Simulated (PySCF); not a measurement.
Intended: singlet methylene (CH$_{2}$), singlet, at a GFN2-xTB geometry, CCSD/6-311G** in PySCF.

Input for PySCF:
```python
from pyscf import gto, scf, cc

mol = gto.Mole()
mol.atom = '''
C     0.00403916    0.00124078    0.16463541
H     0.00029648    0.87790816   -0.50085524
H    -0.00453202   -0.26473731   -0.03084238
'''
mol.basis = '6-311g**'
mol.charge = 0
mol.spin = 0
mol.verbose = 4
mol.build()

mf = scf.RHF(mol)
mf.kernel()

mycc = cc.CCSD(mf)
mycc.kernel()
print('E(CCSD) = %.10f' % mycc.e_tot)
```

Output, abridged:

```
PySCF version 2.14.0

[INPUT] verbose = 4
[INPUT] num. atoms = 3
[INPUT] num. electrons = 8
[INPUT] charge = 0
[INPUT] spin (= nelec alpha-beta = 2S) = 0
[INPUT] symmetry False subgroup None
[INPUT] Mole.unit = angstrom
[INPUT] Symbol           X                Y                Z      unit          X                Y                Z       unit  Magmom
[INPUT]  1 C      0.004039160000   0.001240780000   0.164635410000 AA    0.007632906173   0.002344734381   0.311115835305 Bohr   0.0
[INPUT]  2 H      0.000296480000   0.877908160000  -0.500855240000 AA    0.000560266001   1.659005984921  -0.946479231653 Bohr   0.0
[INPUT]  3 H     -0.004532020000  -0.264737310000  -0.030842380000 AA   -0.008564276591  -0.500281010854  -0.058283651230 Bohr   0.0

nuclear repulsion = 12.9286959982083
number of shells = 16
number of NR pGTOs = 47
number of NR cGTOs = 30
basis = 6-311g**
ecp = {}

******** <class 'pyscf.scf.hf.RHF'> ********
method = RHF
initial guess = minao
damping factor = 0
level_shift factor = 0
DIIS = <class 'pyscf.scf.diis.CDIIS'>
diis_start_cycle = 1
diis_space = 8
diis_damp = 0
SCF conv_tol = 1e-09
SCF conv_tol_grad = None
SCF max_cycles = 50
direct_scf = True
direct_scf_tol = 1e-13
Set gradient conv threshold to 3.16228e-05
Initial guess from minao.
init E= -37.0901623277138
  HOMO = -0.321288055076181  LUMO = -0.231104080889068  gap/eV = 2.45403
cycle= 1 E= -36.048057171818  delta_E= 1.04  |g|= 0.262  |ddm|= 1.74
  HOMO = -0.392198042041301  LUMO = 0.069487296979041  gap/eV = 12.56310
cycle= 2 E= -36.0654774448947  delta_E= -0.0174  |g|= 0.0643  |ddm|= 0.344
  HOMO = -0.419119681752289  LUMO = 0.0479457581576987  gap/eV = 12.70950
cycle= 3 E= -36.066753921016  delta_E= -0.00128  |g|= 0.0191  |ddm|= 0.0788
  HOMO = -0.412138655299522  LUMO = 0.0535889222172372  gap/eV = 12.67309
cycle= 4 E= -36.0668914305591  delta_E= -0.000138  |g|= 0.00307  |ddm|= 0.0398
  HOMO = -0.41258782087009  LUMO = 0.0526162187804076  gap/eV = 12.65885
cycle= 5 E= -36.0668974931412  delta_E= -6.06e-06  |g|= 0.000651  |ddm|= 0.013
  HOMO = -0.412608082887697  LUMO = 0.0525404831486682  gap/eV = 12.65734
cycle= 6 E= -36.0668978868215  delta_E= -3.94e-07  |g|= 0.000122  |ddm|= 0.00511
  HOMO = -0.412615891883608  LUMO = 0.0525250788653722  gap/eV = 12.65713
cycle= 7 E= -36.0668978997975  delta_E= -1.3e-08  |g|= 1.53e-05  |ddm|= 0.0011
  HOMO = -0.4126147289386  LUMO = 0.0525256163008905  gap/eV = 12.65711
cycle= 8 E= -36.0668978999793  delta_E= -1.82e-10  |g|= 1.56e-06  |ddm|= 8.68e-05
  HOMO = -0.412614859992637  LUMO = 0.0525256009182087  gap/eV = 12.65712
Extra cycle  E= -36.0668978999811  delta_E= -1.71e-12  |g|= 6.19e-07  |ddm|= 1.04e-05
converged SCF energy = -36.0668978999811

******** <class 'pyscf.cc.ccsd.CCSD'> ********
CC2 = 0
CCSD nocc = 4, nmo = 30
max_cycle = 50
direct = 0
conv_tol = 1e-07
conv_tol_normt = 1e-05
diis_space = 6
diis_start_cycle = 0
diis_start_energy_diff = 1e+09
Init t2, MP2 energy = -36.2049483934693  E_corr(MP2) -0.138050493488261
Init E_corr(CCSD) = -0.138050493488458
cycle = 1  E_corr(CCSD) = -0.155741794580242  dE = -0.0176913011  norm(t1,t2) = 0.038979
cycle = 2  E_corr(CCSD) = -0.160279750883468  dE = -0.0045379563  norm(t1,t2) = 0.0221406
cycle = 3  E_corr(CCSD) = -0.164558661052331  dE = -0.00427891017  norm(t1,t2) = 0.0155065
cycle = 4  E_corr(CCSD) = -0.164358116131176  dE = 0.000200544921  norm(t1,t2) = 0.00664836
cycle = 5  E_corr(CCSD) = -0.164471493043233  dE = -0.000113376912  norm(t1,t2) = 0.00184646
cycle = 6  E_corr(CCSD) = -0.164514425696775  dE = -4.29326535e-05  norm(t1,t2) = 0.000618493
cycle = 7  E_corr(CCSD) = -0.164493415706526  dE = 2.10099902e-05  norm(t1,t2) = 0.000211837
cycle = 8  E_corr(CCSD) = -0.164495463912512  dE = -2.04820599e-06  norm(t1,t2) = 5.6448e-05
cycle = 9  E_corr(CCSD) = -0.164496592492948  dE = -1.12858044e-06  norm(t1,t2) = 2.37385e-05
cycle = 10  E_corr(CCSD) = -0.164495991212661  dE = 6.01280288e-07  norm(t1,t2) = 8.54756e-06
cycle = 11  E_corr(CCSD) = -0.164495668681912  dE = 3.22530749e-07  norm(t1,t2) = 3.60882e-06
cycle = 12  E_corr(CCSD) = -0.164495690905412  dE = -2.22235004e-08  norm(t1,t2) = 1.49344e-06
CCSD converged
E(CCSD) = -36.23139359088646  E_corr = -0.1644956909054119
E(CCSD) = -36.2313935909
```

Q: What went wrong, and how is it mended?

A: Atom 3 was placed far too close to atom 1. The run ends without an error, but with the wrong result: -36.23139 Eh against -39.04900 Eh for the correct input (2.82 Eh). Signs: nuclear repulsion 12.93 Eh in place of 6.07 Eh. Mend: move it back to a bonding distance.
```diff
 mol.atom = '''
-C     0.00403916    0.00124078    0.16463541
-H     0.00029648    0.87790816   -0.50085524
-H    -0.00453202   -0.26473731   -0.03084238
+    C     0.004039    0.001241    0.164635
+    H     0.000296    0.877908   -0.500855
+    H    -0.024531   -0.885353   -0.486957
 '''
```
